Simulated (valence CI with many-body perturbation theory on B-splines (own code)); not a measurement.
The numbers below are computed, except where a source is named.
## Ladder of approximations for Np⁴⁺

Level of theory: configuration interaction combined with many-body perturbation theory (CI+MBPT): three valence electrons over a frozen Dirac-Fock core [Rn], a basis of 8 s, 8 p, 9 d, 9 f, 6 g, 3 h, 2 i functions for each j, with the one-electron correlation potential Σ1, the two-electron term Σ2, the three-electron term Σ3, Breit, model QED; the open f shell's mean field enters the energy denominators; selected CI, second order for the rest, scaled by the run's own slope (own B-spline code, finite nucleus).

With an open or low-lying f shell, different configurations can be misplaced against each other by up to about 5,000 cm⁻¹. No measured levels were compared; by estimate terms of the open shell hold to a few per cent of their energy, and close levels can change places. Core correlation moves these levels by up to 41000 cm⁻¹, and in measured spectra 5 to 20 % of such shifts remained as error; rates that hang on mixing are uncertain with them.

Each rung adds one term. CI alone is the Dirac-Coulomb CI over the frozen core; QED comes last and gives the full result, which names the levels. Energies are above 5f3 4I°_9/2 on the same rung, in eV. A blank means that the level has no clear partner on that rung.

Names give the largest LS component (configuration and term), which can be under half, so a name can repeat, a term be missing and a line seem to break the LS rules; names also repeat where a configuration has a term twice. Letters in brackets count levels of one name in rising energy.

| Level | CI alone | + Σ1 | + Σ2 | + Σ3 | + Breit | Full |
| --- | --- | --- | --- | --- | --- | --- |
| 5f3 4I°_11/2 | 0.5645 | 0.6694 | 0.7557 | 0.7621 | 0.7364 | 0.7403 |
| 5f3 4F°_3/2 | 1.247 | 1.317 | 1.106 | 1.130 | 1.135 | 1.136 |
| 5f3 4I°_13/2 | 1.082 | 1.266 | 1.405 | 1.413 | 1.370 | 1.376 |
| 5f3 2H°_9/2 [a] | 1.419 | 1.558 | 1.627 | 1.586 | 1.569 | 1.573 |
| 5f3 4F°_5/2 | 1.630 | 1.775 | 1.646 | 1.648 | 1.637 | 1.641 |
| 5f3 4S°_3/2 | 1.730 | 1.892 | 1.773 | 1.890 | 1.873 | 1.877 |
| 5f3 4G°_5/2 | 1.968 | 2.105 | 1.887 | 1.909 | 1.900 | 1.904 |
| 5f3 4F°_7/2 | 1.794 | 1.969 | 1.953 | 1.922 | 1.899 | 1.904 |
| 5f3 4I°_15/2 | 1.556 | 1.800 | 1.971 | 1.975 | 1.919 | 1.928 |
| 5f3 4G°_7/2 | 2.191 | 2.397 | 2.256 | 2.274 | 2.252 | 2.258 |
| 5f3 4F°_9/2 | 2.208 | 2.469 | 2.504 | 2.493 | 2.451 | 2.459 |
| 5f3 2H°_11/2 [a] | 2.255 | 2.520 | 2.615 | 2.622 | 2.581 | 2.589 |
| 5f3 2K°_13/2 | 2.433 | 2.639 | 2.699 | 2.690 | 2.654 | 2.661 |
| 5f3 2D°_3/2 [a] | 2.564 | 2.815 | 2.659 | 2.727 | 2.704 | 2.710 |
| 5f3 2G°_7/2 [a] | 2.566 | 2.842 | 2.919 | 2.874 | 2.832 | 2.841 |
| 5f3 2P°_1/2 | 2.689 | 2.917 | 2.744 | 2.865 | 2.849 | 2.854 |
| 5f3 4G°_9/2 | 2.728 | 3.000 | 2.911 | 2.921 | 2.881 | 2.889 |
| 5f3 4D°_5/2 |  |  | 2.992 | 3.053 | 3.045 | 3.049 |
| 5f3 2L°_15/2 [a] | 2.896 | 3.152 | 3.143 | 3.149 | 3.105 | 3.112 |

(1) How does the ionisation energy move along the ladder, and which term matters most?

## Answers

(1) CI alone 42.774, + Σ1 46.018, + Σ2 49.870, + Σ3 49.896, + Breit 50.000, + QED 50.033 eV. The largest step is Σ2, 3.852 eV. NIST lists 48 ± 1.9 eV (theoretical).

Cost: the calculation behind this took 5.2 min on one thread of Intel Xeon at 2.3 GHz. The host was shared with other jobs, which can slow a run.
